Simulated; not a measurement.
The numbers below are computed, except where a source is named.
Ag, 47 electrons, occupied as [Kr] 4d10 5s1. Code: a radial shooting solver on a logarithmic mesh with Libxc functionals. Model: scalar-relativistic Kohn-Sham, PBE, spin-polarised, spherical densities, finite nucleus; open shells are filled with parallel spins first (spin-orbit coupling, left out, can overturn this in heavy ions); Fermi nuclear charge, rms radius 4.5454 fm.

Normalised radial functions P(r) = r R(r), r in bohr:

```
   r/bohr * 5s up, o 5s down (the largest magnitude, 0.582, reaches the edge; | marks zero, & curves that meet)
 0.005011                             | &
 0.007969                             |  &
  0.01267                             |  &
  0.02016                             |  &
  0.03206                             |&
  0.05099                           & |
  0.08109                        &    |
    0.129                          &  |
   0.2051                             |    &
   0.3262                             |      &
   0.5188                      &      |
   0.8251                  &          |
    1.312                             |        &
    2.087                             |                          &
    3.319                             |                        &
    5.237                             |           &
    8.329                             | &
    13.25                             &
```

5s up: eigenvalue -4.734 eV, 4 radial nodes at r = 0.0391, 0.156, 0.426, 1.11 bohr, <r> = 3.14 bohr, 90 % of the charge inside 4.82 bohr. 5s down (empty): eigenvalue -3.957 eV, 4 radial nodes at r = 0.0391, 0.156, 0.425, 1.11 bohr, <r> = 3.15 bohr, 90 % of the charge inside 4.83 bohr.

The run behind this took 0.21 s on one thread (processor not recorded).
